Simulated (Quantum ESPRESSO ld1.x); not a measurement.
All-electron atom: the fermium ion Fm+ in [Rn] 5f12 7s1. Method: scalar-relativistic Kohn-Sham, LDA (Slater exchange, Perdew-Wang correlation), spin-unpolarised, spherical densities, point nucleus; computed with ld1.x of Quantum ESPRESSO 7.5.

Radial electron density D(r) = 4 pi r^2 rho(r):

r (bohr),D(r) (e/bohr)
0.0009442,33.06
0.001108,39.76
0.0013,47.54
0.001526,56.45
0.001791,66.49
0.002101,77.56
0.002446,88.87
0.002871,101.3
0.003369,113.7
0.003953,125.5
0.004639,135.7
0.005444,143.5
0.006338,147.9
0.007438,148.9
0.008728,146.0
0.01024,140.3
0.01202,133.8
0.01411,129.2
0.01655,130.0
0.01927,137.9
0.02261,153.8
0.02654,174.3
0.03114,192.8
0.03655,201.6
0.04289,196.4
0.04993,181.1
0.05859,164.6
0.06876,160.3
0.08069,173.0
0.09469,191.6
0.1111,196.1
0.1294,177.6
0.1518,145.9
0.1781,127.3
0.2091,133.5
0.2453,146.6
0.2879,139.2
0.3352,109.2
0.3933,74.04
0.4615,55.25
0.5416,52.03
0.6356,50.60
0.7459,43.42
0.8753,33.28
1.019,25.01
1.196,18.65
1.403,13.56
1.647,9.088
1.933,5.442
2.268,2.941
2.64,1.564
3.098,0.8257
3.636,0.4606
4.267,0.2516
5.007,0.1200
5.876,0.04566
6.84,0.01401
8.027,0.002916
9.42,0.0004148

D(r) has 4 maxima, at r = 0.00715, 0.0374, 0.106, 0.255 bohr, and minima at 0.0150, 0.0661, 0.184 bohr, inside which lie 1.81, 10.72, 30.23 electrons.

The run behind this needed 1.1 s of wall time on one thread (processor not recorded).
